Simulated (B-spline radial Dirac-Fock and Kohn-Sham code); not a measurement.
**Energy-loss ionisation edge O3 of Pa**

System: atomic protactinium in the configuration 1s2 2s2 2p6 3s2 3p6 3d10 4s2 4p6 4d10 4f14 5s2 5p6 5d10 5f2 6s2 6p6 6d1 7s2. Level of theory: the first Born approximation with generalised oscillator strengths from a Dirac-Hartree-Slater potential (longitudinal and transverse terms; continuum final states only, so no white lines or fine structure); a radial atomic solver. The edge is taken at 187.0 eV (tabulated value).

The run's input, task.json:

```json
{"items": [{
  "Z": 91,
  "q": 0,
  "cfg": [[1, 0, 2], [2, 0, 2], [2, 1, 6], [3, 0, 2], [3, 1, 6], [3, 2, 10], [4, 0, 2], [4, 1, 6], [4, 2, 10], [4, 3, 14], [5, 0, 2], [5, 1, 6], [5, 2, 10], [5, 3, 2], [6, 0, 2], [6, 1, 6], [6, 2, 1], [7, 0, 2]],
  "A": 231,
  "rrms": 5.6995,
  "do": "eels",
  "beams": [[60, 20], [60, 100], [80, 50], [100, 5], [100, 50], [100, 100], [120, 5], [120, 50], [120, 100], [200, 10], [200, 50], [200, 100], [300, 5], [300, 100]],
  "edges": {"O3": 187.0}
}]}
```

Command: `python xray2_run.py task.json out`

Generalised oscillator strength df/dE of the whole subshell in 10⁻³ per eV, against momentum transfer:

```
q (1/a₀)  15 eV above  65 eV above  100 eV above  150 eV above
  0.0400         3.00         2.21          1.91          1.62
  0.0695         3.01         2.21          1.91          1.63
   0.121         3.05         2.22          1.91          1.63
   0.210         3.15         2.24          1.92          1.63
   0.365         3.45         2.31          1.94          1.63
   0.634         4.34         2.56          2.05          1.66
    1.10         6.81         3.60          2.57          1.81
    1.91         11.5         7.60          5.35          2.92
    3.33         9.32         11.1          11.0          7.97
    5.78         1.57         2.62          3.67          4.38
    10.0      0.00949       0.0313        0.0657         0.121
    17.5      0.00179      0.00229       0.00275       0.00347
    30.3     6.27e-05     8.12e-05      9.24e-05      0.000109
```

As q goes to zero the values tend to the optical oscillator strength. At 150 eV above the edge the largest value on this grid is at q = 3.33 per a₀; a free electron at rest would take up the loss of 337 eV at q = 4.98 per a₀, where the Bethe ridge forms once the loss is well above the edge energy.

Values without a named source are computed, but for edge energies of neutral atoms, which are taken from tables.
